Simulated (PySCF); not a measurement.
**Electric field gradients of SMILES [CH3][Sn]([CH3])([CH3])[Cl], C₃H₉ClSn**

Geometry (Å), atoms numbered from 1 in this order:
```xyz
14

Sn    0.006   -0.007    0.384
Cl    0.023    0.008    2.762
C     2.065   -0.011   -0.211
H     2.577    0.855    0.233
H     2.136    0.052   -1.307
H     2.555   -0.933    0.130
C    -1.022    1.785   -0.179
H    -2.052    1.758    0.203
H    -1.048    1.881   -1.275
H    -0.506    2.657    0.245
C    -1.049   -1.789   -0.165
H    -2.078   -1.740    0.218
H    -0.549   -2.668    0.264
H    -1.078   -1.890   -1.260
```

[PySCF 2.14.0: field gradients with picture change; PBE0/pcSseg-1 (x2c-TZVPall-2c with s functions decontracted on Sn), spin–orbit X2C-1e with SNSO screening, gas phase, finite nuclei, structure from PBE0-D3(BJ)/def2-SVP]

Quadrupole moments (barn): 35Cl -0.08165.

Q: Give Vzz, the asymmetry η and eQq/h.

A: 
| nucleus | atoms | Vzz (au) | η | eQq/h (MHz) |
| --- | --- | --- | --- | --- |
| 35Cl | Cl2 | 2.077 | 0.00 | -39.9 |

Q: Where would the pure NQR of 35Cl at Cl2 lie?

A: I = 3/2: ν = ½|eQq/h|(1 + η²/3)^½ = 20 MHz, an estimate for the free molecule; solids mostly lie some per cent lower.

Q: What do the heavy atoms' gradients become without picture change?

A: 
| atoms | with picture change | without |
| --- | --- | --- |
| Sn1 | 3.656 | 4.007 |

Vzz in au. Without picture change the untransformed operator acts on decoupled orbitals, whose amplitude near the nucleus is too large.

Time and hardware: the PySCF run behind this (14 atoms in its input) took 3 min on one thread of Arm Neoverse V1, with a peak memory of 1.5 GiB. The host was shared with other jobs.
